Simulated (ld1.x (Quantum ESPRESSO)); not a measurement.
## Building the PAW potential for Ru (Z = 44) (BLYP, fully relativistic).

ld1.x (Quantum ESPRESSO) 7.5 was run on this input:

```
&input
   title='Ru', zed=44., rel=2, dft='BLYP', iswitch=3,
   config='[Kr] 4d7 5s1 5p0', rel_dist='average',
   nld=5, rlderiv=2.35, eminld=-8.0, emaxld=5.0, deld=0.04
 /
 &inputp
   pseudotype=3, lpaw=.true., tm=.true., lloc=-2, rcloc=2.00,
   nlcc=.true., new_core_ps=.true.,
   which_augfun='BESSEL', rmatch_augfun=1.15,
   file_pseudopw='Ru.UPF', file_wfcaegen='ae.wfc', file_wfcncgen='nc.wfc', file_beta='beta', file_chi='chi', file_wfcusgen='us.wfc'
 /
6
4S  1  0   2.00   0.00  1.85  2.15  0.0
5S  2  0   1.00   0.00  1.85  2.15  0.0
4P  2  1   6.00   0.00  1.70  2.10  0.0
5P  3  1   0.00   0.00  1.70  2.10  0.0
4D  3  2   7.00   0.00  1.35  1.80  0.0
4D  3  2   0.00   0.40  1.35  1.80  0.0
 &test
   configts(1)='4s2 4p6 4d7 5s1 5p0'
 /
```

Command:

```bash
ld1.x < Ru.in > Ru.out
```

Resulting log (shortened: banner, matrices, multipoles, cross overlaps and the repeated all-electron block are left out):

```
Program LD1 v.7.5
     --------------------------- All-electron run ----------------------------

     Ru
     dirac relativistic calculation

     atomic number is 44.00
     dft =BLYP   lsd =0 sic =0 latt =0  beta=0.20 tr2=1.0E-14
     Exchange-correlation= BLYP
                           (   1   3   1   3   0   0   0)
     mesh =1233 r(mesh) = 101.06970 a.u. xmin = -7.00 dx = 0.01250
     1 Ry =  13.60569312 eV, c = 137.03599908

     n l j   nl                  e(Ry)          e(Ha)          e(eV)
     Spin orbit split results
     1 0 0.5 1S 1( 2.00)     -1611.8321      -805.9160    -21930.0923
     2 0 0.5 2S 1( 2.00)      -231.6935      -115.8468     -3152.3511
     2 1 0.5 2P 1( 2.00)      -214.1104      -107.0552     -2913.1201
     2 1 1.5 2P 1( 4.00)      -204.4820      -102.2410     -2782.1194
     3 0 0.5 3S 1( 2.00)       -40.7783       -20.3892      -554.8174
     3 1 0.5 3P 1( 2.00)       -33.9584       -16.9792      -462.0277
     3 1 1.5 3P 1( 4.00)       -32.3250       -16.1625      -439.8046
     4 0 0.5 4S 1( 2.00)        -5.6034        -2.8017       -76.2386
     4 1 0.5 4P 1( 2.00)        -3.5727        -1.7864       -48.6095
     4 1 1.5 4P 1( 4.00)        -3.3224        -1.6612       -45.2040
     3 2 1.5 3D 1( 4.00)       -20.2469       -10.1234      -275.4727
     3 2 2.5 3D 1( 6.00)       -19.9286        -9.9643      -271.1425
     4 2 1.5 4D 1( 2.80)        -0.3884        -0.1942        -5.2842
     4 2 2.5 4D 1( 4.20)        -0.3647        -0.1824        -4.9622
     5 0 0.5 5S 1( 1.00)        -0.3118        -0.1559        -4.2419
     5 1 0.5 5P 1( 0.00)        -0.0727        -0.0363        -0.9887
     5 1 1.5 5P 1( 0.00)        -0.0652        -0.0326        -0.8869
     Averaged results
     1 0     1S 1( 2.00)     -1611.8321      -805.9160    -21930.0923
     2 0     2S 1( 2.00)      -231.6935      -115.8468     -3152.3511
     2 1     2P 1( 6.00)      -207.6915      -103.8457     -2825.7863
     3 0     3S 1( 2.00)       -40.7783       -20.3892      -554.8174
     3 1     3P 1( 6.00)       -32.8695       -16.4347      -447.2123
     4 0     4S 1( 2.00)        -5.6034        -2.8017       -76.2386
     4 1     4P 1( 6.00)        -3.4059        -1.7029       -46.3392
     3 2     3D 1(10.00)       -20.0559       -10.0280      -272.8746
     4 2     4D 1( 7.00)        -0.3742        -0.1871        -5.0910
     5 0     5S 1( 1.00)        -0.3118        -0.1559        -4.2419
     5 1     5P 1( 0.00)        -0.0677        -0.0338        -0.9208

     final scf error:  7.4E-16 reached in  29 iterations

     Etot =   -9064.196624 Ry,   -4532.098312 Ha, -123324.677669 eV

     Ekin =    9432.982381 Ry,    4716.491190 Ha,  128342.263510 eV
     Encl =  -21926.379098 Ry,  -10963.189549 Ha, -298323.585305 eV
     Eh   =    3697.604099 Ry,    1848.802050 Ha,   50308.466665 eV
     Exc  =    -268.404006 Ry,    -134.202003 Ha,   -3651.822538 eV

     normalization and overlap integrals

     s(1S/1S) =  1.000000  <r> =   0.0334  <r2> =    0.0015  r(max) =   0.0216
     s(2S/2S) =  1.000000  <r> =   0.1453  <r2> =    0.0250  r(max) =   0.1229
     s(2P/2P) =  1.000000  <r> =   0.1236  <r2> =    0.0188  r(max) =   0.0957
     s(2P/2P) =  1.000000  <r> =   0.1284  <r2> =    0.0201  r(max) =   0.0993
     s(3S/3S) =  1.000000  <r> =   0.4026  <r2> =    0.1857  r(max) =   0.3600
     s(3P/3P) =  1.000000  <r> =   0.3957  <r2> =    0.1823  r(max) =   0.3467
     s(3P/3P) =  1.000000  <r> =   0.4064  <r2> =    0.1921  r(max) =   0.3600
     s(4S/4S) =  1.000000  <r> =   1.0179  <r2> =    1.1755  r(max) =   0.9193
     s(4P/4P) =  1.000000  <r> =   1.1065  <r2> =    1.4057  r(max) =   0.9664
     s(4P/4P) =  1.000000  <r> =   1.1380  <r2> =    1.4876  r(max) =   0.9909
     s(3D/3D) =  1.000000  <r> =   0.3822  <r2> =    0.1750  r(max) =   0.2984
     s(3D/3D) =  1.000000  <r> =   0.3857  <r2> =    0.1781  r(max) =   0.3022
     s(4D/4D) =  1.000000  <r> =   1.6920  <r2> =    3.5992  r(max) =   1.2102
     s(4D/4D) =  1.000000  <r> =   1.7215  <r2> =    3.7371  r(max) =   1.2255
     s(5S/5S) =  1.000000  <r> =   3.3902  <r2> =   13.3326  r(max) =   2.7273
     s(5P/5P) =  1.000000  <r> =   5.2095  <r2> =   32.7973  r(max) =   3.8702
     s(5P/5P) =  1.000000  <r> =   5.4372  <r2> =   35.7534  r(max) =   4.0181

     ------------------------ End of All-electron run ------------------------

     --------------------- Generating PAW atomic setup --------------------

      Generating local potential from pseudized AE potential:
      Matching radius rcloc =   2.0000
      Enforcing V''(0)=0 (lloc=-2)

      Local pseudo, rcloc= 1.995 Estimated cut-off energy=     8.18 Ry

      Computing core charge for nlcc:

       r > 0.66 : true rho core
      Core charge pseudized with two Bessel functions
      Integrated core pseudo-charge :  16.35

     Fully relativistic calculation: |psi|^2

     Wfc 4S LC norm =  0.99965140 SC norm =  0.00034854 missing  0.00000005
     Speed at rcutus      0.340 a.u.,  v/c =  0.002479,  (v/c)^2 = -0.00000614

     Wfc 5S LC norm =  0.99996764 SC norm =  0.00002977 missing  0.00000258
     Speed at rcutus      0.568 a.u.,  v/c =  0.004144,  (v/c)^2 =  0.00001717

     Wfc 4P LC norm =  0.99970332 SC norm =  0.00029661 missing  0.00000008
     Speed at rcutus      0.392 a.u.,  v/c =  0.002860,  (v/c)^2 = -0.00000818

     Wfc 4P LC norm =  0.99971717 SC norm =  0.00028256 missing  0.00000028
     Speed at rcutus      0.400 a.u.,  v/c =  0.002917,  (v/c)^2 = -0.00000851

     Wfc 5P LC norm =  0.99998717 SC norm =  0.00001208 missing  0.00000075
     Speed at rcutus      0.319 a.u.,  v/c =  0.002330,  (v/c)^2 =  0.00000543

     Wfc 5P LC norm =  0.99998831 SC norm =  0.00000895 missing  0.00000274
     Speed at rcutus      0.288 a.u.,  v/c =  0.002098,  (v/c)^2 =  0.00000440

     Wfc 4D LC norm =  0.99985523 SC norm =  0.00014475 missing  0.00000002
     Speed at rcutus      0.904 a.u.,  v/c =  0.006598,  (v/c)^2 =  0.00004353

     Wfc 4D LC norm =  0.99985915 SC norm =  0.00013705 missing  0.00000380
     Speed at rcutus      0.913 a.u.,  v/c =  0.006659,  (v/c)^2 =  0.00004435
      Wfc-us  4S rcutus= 2.151  Estimated cut-off energy=    12.66 Ry
      Wfc-us  5S rcutus= 2.151  Estimated cut-off energy=    25.78 Ry
      Wfc-us  4P rcutus= 2.098  Estimated cut-off energy=    19.95 Ry
      Wfc-us  4P rcutus= 2.098  Estimated cut-off energy=    19.84 Ry
      Wfc-us  5P rcutus= 2.098  Estimated cut-off energy=    37.42 Ry
      Wfc-us  5P rcutus= 2.098  Estimated cut-off energy=    37.20 Ry
      Wfc-us  4D rcutus= 1.805  Estimated cut-off energy=    35.30 Ry
      Wfc-us  4D rcutus= 1.805  Estimated cut-off energy=    35.25 Ry
      Wfc-us  4D rcutus= 1.805  Estimated cut-off energy=    39.31 Ry
      Wfc-us  4D rcutus= 1.805  Estimated cut-off energy=    38.97 Ry

     Required augmentation: BESSEL   radius:    1.150000
     Suggested rho cutoff for augmentation:  74.92 Ry

     Estimated PAW energy = -432.628494 Ryd

     ------------------- End of pseudopotential generation -------------------

     Computing logarithmic derivative in   2.36217
     Computing logarithmic derivative in   2.36217
     Computing the partial wave expansion
     R is outside the sphere for l=    0 j= 0.50
     R is outside the sphere for l=    0 j= 0.50
     R is outside the sphere for l=    1 j= 0.50
     R is outside the sphere for l=    1 j= 0.50
     R is outside the sphere for l=    1 j= 1.50
     R is outside the sphere for l=    1 j= 1.50
     R is outside the sphere for l=    2 j= 1.50
     R is outside the sphere for l=    2 j= 1.50
     R is outside the sphere for l=    2 j= 2.50
     R is outside the sphere for l=    2 j= 2.50

     ---------------------- Testing the pseudopotential ----------------------

     Ru
     dirac relativistic calculation

     atomic number is 44.00   valence charge is 16.00
     dft = SLA  LYP  B88  BLYP   lsd =0 sic =0 latt =0  beta=0.20 tr2=1.0E-14
     mesh =1233 r(mesh) = 101.06970 xmin = -7.00 dx = 0.01250

     n l  j  nl             e AE (Ry)       e PS (Ry)    De AE-PS (Ry)
     1 0 0.5 4S   1( 2.00)       -5.60343       -5.60342       -0.00001
     2 1 0.5 4P   1( 2.00)       -3.57273       -3.57272       -0.00001
     2 1 1.5 4P   1( 4.00)       -3.32244       -3.32242       -0.00001
     3 2 1.5 4D   1( 2.80)       -0.38838       -0.38838       -0.00000
     3 2 2.5 4D   1( 4.20)       -0.36472       -0.36472       -0.00000
     2 0 0.5 5S   1( 1.00)       -0.31178       -0.31178        0.00001
     3 1 0.5 5P   1( 0.00)       -0.07267       -0.07267       -0.00000
     3 1 1.5 5P   1( 0.00)       -0.06519       -0.06519        0.00000

     eps = 6.0E-15  iter =  7

     Etot =   -9064.196624 Ry,   -4532.098312 Ha, -123324.677669 eV
     Etotps =  -432.628448 Ry,    -216.314224 Ha,   -5886.209897 eV

     Ekin =     264.075230 Ry,     132.037615 Ha,    3592.926538 eV
     Encl =    -589.395866 Ry,    -294.697933 Ha,   -8019.139276 eV
     Ehrt =     161.096241 Ry,      80.548120 Ha,    2191.826017 eV
     Ecxc =    -268.404053 Ry,    -134.202026 Ha,   -3651.823176 eV
     (Ecc =     -68.861764 Ry,     -34.430882 Ha,    -936.912024 eV)

     ---------------------- End of pseudopotential test ----------------------
```

Generation and configuration tests took about 1.9 s on one core of a shared server CPU.

Transferability test of the new file with ld1.x, input:

```
&input
   title='Ru', zed=44., rel=2, dft='BLYP', iswitch=2,
   config='[Kr] 4d7 5s1 5p0', rel_dist='average'
 /
 &test
   file_pseudo='Ru.UPF', nconf=8,
   configts(1)='4s2 4p6 4d7 5s1 5p0',
   configts(2)='4s2 4p6 4d7 5s0 5p0',
   configts(3)='4s2 4p6 4d6 5s0 5p0',
   configts(4)='4s2 4p6 4d5 5s0 5p0',
   configts(5)='4s2 4p6 4d6 5s2 5p0',
   configts(6)='4s2 4p6 4d7 5s0 5p1',
   configts(7)='4s2 4p6 4d4 5s0 5p0',
   configts(8)='4s2 4p6 4d6 5s1 5p0'
 /
```

```bash
ld1.x < Ru.test.in > Ru.test.out
```

Pseudopotential blocks of its output, shortened (energy terms left out):

```
     ---------------------- Testing the pseudopotential ----------------------

     n l  j  nl             e AE (Ry)       e PS (Ry)    De AE-PS (Ry)
     1 0 0.5 4S   1( 2.00)       -5.60343       -5.60342       -0.00001
     2 1 0.5 4P   1( 2.00)       -3.57273       -3.57272       -0.00001
     2 1 1.5 4P   1( 4.00)       -3.32244       -3.32242       -0.00001
     3 2 1.5 4D   1( 2.80)       -0.38838       -0.38838       -0.00000
     3 2 2.5 4D   1( 4.20)       -0.36472       -0.36472       -0.00000
     2 0 0.5 5S   1( 1.00)       -0.31178       -0.31178        0.00001
     3 1 0.5 5P   1( 0.00)       -0.07267       -0.07267       -0.00000
     3 1 1.5 5P   1( 0.00)       -0.06519       -0.06519        0.00000

     eps = 7.2E-15  iter =  7

     Etot =   -9064.196624 Ry,   -4532.098312 Ha, -123324.677669 eV
     Etotps =  -432.628448 Ry,    -216.314224 Ha,   -5886.209903 eV

     ---------------------- End of pseudopotential test ----------------------

          ---------------------- Testing the pseudopotential ----------------------

     n l  j  nl             e AE (Ry)       e PS (Ry)    De AE-PS (Ry)
     1 0 0.5 4S   1( 2.00)       -6.15212       -6.15250        0.00038
     2 1 0.5 4P   1( 2.00)       -4.12311       -4.12345        0.00034
     2 1 1.5 4P   1( 4.00)       -3.87337       -3.87367        0.00030
     3 2 1.5 4D   1( 2.80)       -0.93274       -0.93277        0.00003
     3 2 2.5 4D   1( 4.20)       -0.90834       -0.90837        0.00003
     2 0 0.5 5S   1( 0.00)       -0.78231       -0.78226       -0.00005
     3 1 0.5 5P   1( 0.00)       -0.47139       -0.47118       -0.00020
     3 1 1.5 5P   1( 0.00)       -0.45579       -0.45561       -0.00017

     eps = 1.5E-15  iter = 13

     Etot =   -9063.655158 Ry,   -4531.827579 Ha, -123317.310656 eV
     Etotps =  -432.086995 Ry,    -216.043497 Ha,   -5878.843053 eV
     dEtot_ae =       0.541465 Ry
     dEtot_ps =       0.541453 Ry,   Delta E=       0.000012 Ry

     ---------------------- End of pseudopotential test ----------------------

          ---------------------- Testing the pseudopotential ----------------------

     n l  j  nl             e AE (Ry)       e PS (Ry)    De AE-PS (Ry)
     1 0 0.5 4S   1( 2.00)       -7.08368       -7.08368       -0.00000
     2 1 0.5 4P   1( 2.00)       -5.04465       -5.04464       -0.00001
     2 1 1.5 4P   1( 4.00)       -4.79141       -4.79140       -0.00001
     3 2 1.5 4D   1( 2.40)       -1.78393       -1.78396        0.00003
     3 2 2.5 4D   1( 3.60)       -1.75654       -1.75658        0.00003
     2 0 0.5 5S   1( 0.00)       -1.41649       -1.41671        0.00022
     3 1 0.5 5P   1( 0.00)       -1.02354       -1.02384        0.00030
     3 1 1.5 5P   1( 0.00)       -0.99787       -0.99815        0.00029

     eps = 4.4E-15  iter = 11

     Etot =   -9062.323586 Ry,   -4531.161793 Ha, -123299.193689 eV
     Etotps =  -430.755391 Ry,    -215.377695 Ha,   -5860.725661 eV
     dEtot_ae =       1.873038 Ry
     dEtot_ps =       1.873057 Ry,   Delta E=      -0.000019 Ry

     ---------------------- End of pseudopotential test ----------------------
```

The test run then stopped with an error in new_paw_hamiltonian: “negative rho”.
